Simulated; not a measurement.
Lr3+, configuration [Rn] 5f14.

Method: scalar-relativistic Kohn-Sham, r2SCAN, spin-unpolarised, spherical densities, finite nucleus; meta-GGA in the generalised Kohn-Sham scheme; Fermi nuclear charge, rms radius 5.95 fm (estimated from 0.836 A^(1/3) + 0.57 fm); computed with a radial shooting solver on a logarithmic mesh with Libxc functionals.

Energy parts (hartree):
total: -37495.1085
kinetic: 46613.4089
electron-nucleus: -97151.4622
Hartree: 13624.3727
exchange-correlation: -581.4278

Orbitals (lengths in bohr, moments of r in powers of bohr):
[
 {"orbital": "1s", "occ.": "2", "eigenvalue (hartree)": "-5656.967", "<r^4>": "1.045e-07", "<r>": "0.01142", "<1/r>": "153.0", "<r^2>": "0.0001869"},
 {"orbital": "2s", "occ.": "2", "eigenvalue (hartree)": "-1109.138", "<r^4>": "0.00001344", "<r>": "0.04789", "<1/r>": "36.17", "<r^2>": "0.002747"},
 {"orbital": "2p", "occ.": "6", "eigenvalue (hartree)": "-878.5720", "<r^4>": "0.00001405", "<r>": "0.04633", "<1/r>": "27.99", "<r^2>": "0.002641"},
 {"orbital": "3s", "occ.": "2", "eigenvalue (hartree)": "-291.0929", "<r^4>": "0.0004727", "<r>": "0.1240", "<1/r>": "13.15", "<r^2>": "0.01766"},
 {"orbital": "3p", "occ.": "6", "eigenvalue (hartree)": "-228.5077", "<r^4>": "0.0006260", "<r>": "0.1311", "<1/r>": "10.91", "<r^2>": "0.01999"},
 {"orbital": "3d", "occ.": "10", "eigenvalue (hartree)": "-183.3936", "<r^4>": "0.0004942", "<r>": "0.1202", "<1/r>": "9.950", "<r^2>": "0.01687"},
 {"orbital": "4s", "occ.": "2", "eigenvalue (hartree)": "-79.85250", "<r^4>": "0.009037", "<r>": "0.2657", "<1/r>": "5.761", "<r^2>": "0.07966"},
 {"orbital": "4p", "occ.": "6", "eigenvalue (hartree)": "-59.46586", "<r^4>": "0.01344", "<r>": "0.2913", "<1/r>": "4.896", "<r^2>": "0.09633"},
 {"orbital": "4d", "occ.": "10", "eigenvalue (hartree)": "-42.18430", "<r^4>": "0.01648", "<r>": "0.3010", "<1/r>": "4.405", "<r^2>": "0.1041"},
 {"orbital": "4f", "occ.": "14", "eigenvalue (hartree)": "-25.07652", "<r^4>": "0.01624", "<r>": "0.2898", "<1/r>": "4.059", "<r^2>": "0.09727"},
 {"orbital": "5s", "occ.": "2", "eigenvalue (hartree)": "-19.43456", "<r^4>": "0.1449", "<r>": "0.5373", "<1/r>": "2.668", "<r^2>": "0.3226"},
 {"orbital": "5p", "occ.": "6", "eigenvalue (hartree)": "-12.88504", "<r^4>": "0.2497", "<r>": "0.6115", "<1/r>": "2.251", "<r^2>": "0.4195"},
 {"orbital": "5d", "occ.": "10", "eigenvalue (hartree)": "-6.87121", "<r^4>": "0.4715", "<r>": "0.7026", "<1/r>": "1.899", "<r^2>": "0.5605"},
 {"orbital": "5f", "occ.": "14", "eigenvalue (hartree)": "-1.38737", "<r^4>": "2.701", "<r>": "0.9789", "<1/r>": "1.355", "<r^2>": "1.158"},
 {"orbital": "6s", "occ.": "2", "eigenvalue (hartree)": "-3.59999", "<r^4>": "3.424", "<r>": "1.175", "<1/r>": "1.136", "<r^2>": "1.544"},
 {"orbital": "6p", "occ.": "6", "eigenvalue (hartree)": "-2.06672", "<r^4>": "8.950", "<r>": "1.480", "<1/r>": "0.8717", "<r^2>": "2.458"}
]

The highest occupied level is 5f at -37.752 eV. Summed over all electrons, <r^2> = 46.30 bohr^2, which gives a Langevin (diamagnetic) susceptibility term of -36.7 x 10^-6 cm^3/mol. The electron density at the nucleus is 1.781e+07 e/bohr^3 (large components only). The density falls to 0.001 e/bohr^3 at r = 3.19 bohr. For comparison, the ionisation energy in NIST's Atomic Spectra Database is 43.6 eV (semi-empirical). In exact Kohn-Sham theory the highest level is minus the ionisation energy, but local and semilocal functionals leave it too shallow, through self-interaction and a potential that decays too fast; potentials with the right tail come closer.

Beside tabulated values, note that scalar-relativistic runs lack spin-orbit coupling.

Cost: the run behind this took 0.18 s on one thread (processor not recorded).
